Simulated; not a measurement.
Species: Sr+. Configuration: [Ar] 3d10 4s2 4p5.75 5s1 4d0.25 (fractional occupations, a model configuration). Calculated with a radial shooting solver on a logarithmic mesh with Libxc functionals: scalar-relativistic Kohn-Sham, OLYP, spin-polarised, spherical densities, point nucleus; open shells are filled with parallel spins first (spin-orbit coupling, left out, can overturn this in heavy ions).

Radial electron density D(r) = 4 pi r^2 rho(r):

| r (bohr) | D(r) (e/bohr) | spin D(r) |
|---|---|---|
| 0.005599 | 11.28 | 0.00136 |
| 0.006518 | 14.09 | 0.00169 |
| 0.007527 | 17.21 | 0.00206 |
| 0.008693 | 20.78 | 0.00247 |
| 0.01004 | 24.75 | 0.00292 |
| 0.01159 | 29.02 | 0.00340 |
| 0.01339 | 33.44 | 0.00388 |
| 0.01546 | 37.75 | 0.00434 |
| 0.018 | 41.85 | 0.00477 |
| 0.02079 | 44.95 | 0.00510 |
| 0.02401 | 46.93 | 0.00536 |
| 0.02773 | 47.56 | 0.00559 |
| 0.03203 | 46.80 | 0.00594 |
| 0.03699 | 44.90 | 0.00660 |
| 0.04271 | 42.46 | 0.00789 |
| 0.04973 | 40.28 | 0.0103 |
| 0.05743 | 39.62 | 0.0138 |
| 0.06632 | 41.09 | 0.0184 |
| 0.0766 | 44.79 | 0.0236 |
| 0.08846 | 49.92 | 0.0279 |
| 0.1022 | 54.84 | 0.0297 |
| 0.118 | 57.53 | 0.0273 |
| 0.1374 | 56.25 | 0.0202 |
| 0.1586 | 51.02 | 0.0118 |
| 0.1832 | 43.57 | 0.00716 |
| 0.2116 | 36.85 | 0.0127 |
| 0.2443 | 33.58 | 0.0316 |
| 0.2822 | 34.63 | 0.0592 |
| 0.3259 | 38.31 | 0.0826 |
| 0.3794 | 41.38 | 0.0858 |
| 0.4381 | 40.42 | 0.0618 |
| 0.506 | 34.92 | 0.0231 |
| 0.5844 | 26.52 | -0.00221 |
| 0.6749 | 18.09 | 0.0145 |
| 0.7794 | 11.93 | 0.0825 |
| 0.9001 | 8.761 | 0.182 |
| 1.048 | 7.726 | 0.273 |
| 1.21 | 7.422 | 0.310 |
| 1.398 | 6.713 | 0.295 |
| 1.614 | 5.355 | 0.258 |
| 1.864 | 3.701 | 0.244 |
| 2.153 | 2.254 | 0.273 |
| 2.486 | 1.293 | 0.329 |
| 2.894 | 0.7692 | 0.387 |
| 3.343 | 0.5423 | 0.408 |
| 3.86 | 0.4025 | 0.365 |
| 4.458 | 0.2712 | 0.263 |
| 5.149 | 0.1553 | 0.154 |
| 5.946 | 0.07530 | 0.0751 |
| 6.867 | 0.03051 | 0.0305 |
| 7.995 | 0.009108 | 0.00911 |
| 9.233 | 0.002115 | 0.00212 |
| 10.66 | 0.0003438 | 0.000344 |

D(r) has 3 maxima, at r = 0.0275, 0.122, 0.395 bohr, and minima at 0.0561, 0.252 bohr, inside which lie 2.05, 11.03 electrons.

Run time: the run behind this took 0.23 s of wall time on one thread (processor not recorded).
